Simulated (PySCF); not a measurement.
Electron correlation in Po³⁺ (polonium, charge +3)

[Xe] 4f14 5d10 6s2 6p1, 2P determinant. Computed with PySCF 2.14 in def2-TZVPPD with the def2 core potential (60 electrons) (7s6p4d2f, 59 functions), with scalar relativity through the core potential. Frozen: nothing; 21 electrons correlated.

```
  level  correlation energy (mhartree)
   CCSD                        -424.10
    (T)                          -6.29
CCSD(T)                        -430.39
```

Diagnostics: T1 = 0.0056, D1 = 0.0250, largest double amplitude 0.056.

Spin-orbit coupling, absent here, splits the open shell strongly.

Cost of the coupled-cluster step: roughly 26 core-seconds, for 21 correlated electrons.

The basis has no tight functions for the innermost shells, so their pair energies are far from complete.

This basis was not built for core-valence correlation, so the inner-shell part is incomplete.
